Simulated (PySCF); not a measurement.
## [Gd(ox)]+ at several levels of theory

Computed with PySCF 2.14.0 (density fitting, no spin-orbit coupling) at the geometry relaxed with B3LYP:

```xyz
7
[Gd(ox)]+ (singlet in the valence; each metal's 4f electrons, 7 of them, lie in its core potential, out of spins and levels)
Gd    0.0000    0.0000   -0.7740
O     1.2620    0.0000    0.8123
O    -1.2620    0.0000    0.8123
C     0.7901    0.0000    2.1137
C    -0.7901    0.0000    2.1137
O     1.4564    0.0000    3.0865
O    -1.4564    0.0000    3.0865
```

```csv
level,basis,state,HOMO (eV),gap (eV),charge on Gd1 (e),population of f-type functions on Gd1 (polarisation alone where 4f lies in the core),dipole about the centre of mass (D),largest force component (eV/Å)
B3LYP,"Gd lcecp-1-SVP with ECP53, O def2-SVP, C def2-SVP",singlet,-11.82,3.47,1.49,0.07,11.21,0.00
B3LYP,"Gd lcecp-1-TZVP with ECP53, O def2-TZVP, C def2-TZVP",singlet,-11.86,3.50,1.73,0.07,11.69,0.31
```

In the lcecp rows the 4f levels are missing from HOMO and gap, and the state counts the valence alone.

Charges are Mulliken's, which hang on the basis. The relaxation used the grid (50, 194), these runs (75, 302) or, all-electron (x2c bases, spin-free X2C Hamiltonian), (99, 590).

Q: Order these levels, in the first row's basis, by the HOMO–LUMO gap they give here, smallest first.
A. M06-L
B. HF
C. PBE0
D. TPSSh

A: A (2.96 eV), D (3.05 eV), C (4.09 eV), B (9.93 eV).

Q: And their other results?

A: 
```json
{"level": "PBE0", "state": "singlet", "HOMO (eV)": "-12.08", "gap (eV)": "4.09", "charge on Gd1 (e)": "1.54", "population of f-type functions on Gd1 (polarisation alone where 4f lies in the core)": "0.07", "dipole about the centre of mass (D)": "11.47", "largest force component (eV/Å)": "0.50"}
{"level": "HF", "state": "singlet", "HOMO (eV)": "-15.79", "gap (eV)": "9.93", "charge on Gd1 (e)": "1.90", "population of f-type functions on Gd1 (polarisation alone where 4f lies in the core)": "0.07", "dipole about the centre of mass (D)": "14.11", "largest force component (eV/Å)": "2.17"}
{"level": "M06-L", "state": "singlet", "HOMO (eV)": "-10.81", "gap (eV)": "2.96", "charge on Gd1 (e)": "1.61", "population of f-type functions on Gd1 (polarisation alone where 4f lies in the core)": "0.06", "dipole about the centre of mass (D)": "11.48", "largest force component (eV/Å)": "0.39"}
{"level": "TPSSh", "state": "singlet", "HOMO (eV)": "-11.23", "gap (eV)": "3.05", "charge on Gd1 (e)": "1.51", "population of f-type functions on Gd1 (polarisation alone where 4f lies in the core)": "0.06", "dipole about the centre of mass (D)": "11.08", "largest force component (eV/Å)": "0.29"}
```

In the first row's basis the gap widens with exact exchange: 3.0 eV for M06-L (none); 3.0 to 4.1 eV for TPSSh, B3LYP, PBE0 (a fixed share); 9.9 eV for Hartree–Fock (rising or full at long range).

An lcecp potential fixes the number of 4f electrons, so in runs with it no electron can move into or out of that shell.

Run times: 6 timed runs behind this (inputs of 7 atoms) needed 3.8 to 24 s of wall time each (median 11 s), on 2 threads of Arm Neoverse V1. The hosts were shared, so the times are rough.
